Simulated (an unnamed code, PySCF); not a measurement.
The unnamed-code input:
Unnamed-code input:
```yaml
crystal:
  periodic: [false, false, false]
  atoms:
    - {symbol: C, position_ang: [2.32814132, -0.66711012, -0.21649868]}
    - {symbol: C, position_ang: [1.47056106, 0.32880403, 0.00992079]}
    - {symbol: Si, position_ang: [-0.38726672, 0.13816622, 0.04106677]}
    - {symbol: C, position_ang: [-1.43119470, 1.65053800, 0.42873888]}
    - {symbol: C, position_ang: [-1.17607110, -1.53215791, -0.30896816]}
    - {symbol: H, position_ang: [2.01604254, -1.68227743, -0.40342937]}
    - {symbol: H, position_ang: [3.39327241, -0.49743624, -0.22139537]}
    - {symbol: H, position_ang: [1.86984957, 1.32244465, 0.19060819]}
    - {symbol: H, position_ang: [-2.04340588, 1.93725168, -0.42637246]}
    - {symbol: H, position_ang: [-2.11450857, 1.45982252, 1.25640428]}
    - {symbol: H, position_ang: [-0.82101995, 2.51347660, 0.69792106]}
    - {symbol: H, position_ang: [-0.91291265, -2.26457865, 0.45456891]}
    - {symbol: H, position_ang: [-0.84976479, -1.93710865, -1.26725196]}
    - {symbol: H, position_ang: [-2.26443812, -1.46636559, -0.33514515]}
basis:
  gaussian:
    orbitals: STO-3G
hamiltonian:
  xc: r2scan
total_charge: 1
accuracy: high
```

Problem. Write the same job for PySCF.

Solution. One answer among several that fit: 
```python
from pyscf import gto, scf, dft

mol = gto.M(
    atom='''
C     2.328141   -0.667110   -0.216499
C     1.470561    0.328804    0.009921
Si   -0.387267    0.138166    0.041067
C    -1.431195    1.650538    0.428739
C    -1.176071   -1.532158   -0.308968
H     2.016043   -1.682277   -0.403429
H     3.393272   -0.497436   -0.221395
H     1.869850    1.322445    0.190608
H    -2.043406    1.937252   -0.426372
H    -2.114509    1.459823    1.256404
H    -0.821020    2.513477    0.697921
H    -0.912913   -2.264579    0.454569
H    -0.849765   -1.937109   -1.267252
H    -2.264438   -1.466366   -0.335145
''',
    basis='sto-3g',
    charge=1,
    spin=0,
    verbose=3,
)

mf = dft.RKS(mol)
mf.xc = 'r2scan'
mf.grids.atom_grid = (99, 590)
mf.grids.prune = None
mf.kernel()
```

Both were run: the unnamed code gave -441.766658 Eh and PySCF -441.766661 Eh, 0.004 mEh apart.
